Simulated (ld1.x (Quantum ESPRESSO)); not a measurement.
Pseudopotential generation for lanthanum (La): RRKJ, LDA (PZ), fully relativistic.

ld1.x (Quantum ESPRESSO) 7.5 was run on this input:

```
&input
   title='La', zed=57., rel=2, dft='PZ', iswitch=3,
   config='[Xe] 4f0 5d1 6s1.5 6p0', rel_dist='average',
   nld=7, rlderiv=3.55, eminld=-3.0, emaxld=5.0, deld=0.02
 /
 &inputp
   pseudotype=2, tm=.false., rho0=0.02, lloc=3,
   nlcc=.false.,
   file_pseudopw='La.UPF', file_wfcaegen='ae.wfc', file_wfcncgen='nc.wfc', file_beta='beta', file_chi='chi'
 /
4
6S  1  0   1.50   0.00  3.25  3.25  0.0
6P  2  1   0.00   0.00  3.20  3.20  0.0
5D  3  2   1.00   0.00  3.05  3.05  0.0
4F  4  3   0.00   0.00  1.70  1.70  0.0
 &test
   configts(1)='4f0 5d1 6s1.5 6p0'
 /
```

Command:

```bash
ld1.x < La.in > La.out
```

Output (shortened: banner, matrices, multipoles, cross overlaps and the repeated all-electron block are left out):

```
[... start of the log left out ...]
     s(5D/5D) =  1.000000  <r> =   2.9008  <r2> =    9.9716  r(max) =   2.2411
     s(6S/6S) =  1.000000  <r> =   4.1767  <r2> =   19.6039  r(max) =   3.6490
     s(6P/6P) =  1.000000  <r> =   5.1815  <r2> =   30.2690  r(max) =   4.5129
     s(6P/6P) =  1.000000  <r> =   5.3961  <r2> =   32.8016  r(max) =   4.7443

     ------------------------ End of All-electron run ------------------------

     --------------------- Generating NC pseudopotential ---------------------

      Generating local pot.: lloc=3, j= 2.50, matching radius rcloc =   1.7000

      Generating local pot.: lloc=3, j= 3.50, matching radius rcloc =   1.7000

     Fully relativistic calculation: |psi|^2

     Wfc 6S LC norm =  0.99997053 SC norm =  0.00002776 missing  0.00000171

     Wfc 6P LC norm =  0.99998103 SC norm =  0.00001867 missing  0.00000030

     Wfc 6P LC norm =  0.99998233 SC norm =  0.00001515 missing  0.00000252

     Wfc 5D LC norm =  0.99993722 SC norm =  0.00006275 missing  0.00000003

     Wfc 5D LC norm =  0.99993957 SC norm =  0.00005805 missing  0.00000238
     Message from routine compute phi:
     negative determinant

      ld=   0.199057 f2ae  0.317253 faenor  0.253018
           0        1254        1253   100.17801287286858

 %%%%%%%%%%%%%%%%%%%%%%%%%%%%%%%%%%%%%%%%%%%%%%%%%%%%%%%%%%%%%%%%%%%%%%%%%%%%%%
     Error in routine compute_chi (1):
     n is too large
 %%%%%%%%%%%%%%%%%%%%%%%%%%%%%%%%%%%%%%%%%%%%%%%%%%%%%%%%%%%%%%%%%%%%%%%%%%%%%%

     stopping ...
```

The run stopped because the Bessel-function wave could not be built (negative determinant in compute_phi), and the routine for χ then failed on it.

The run took about 0.14 s on one core of a shared server CPU.
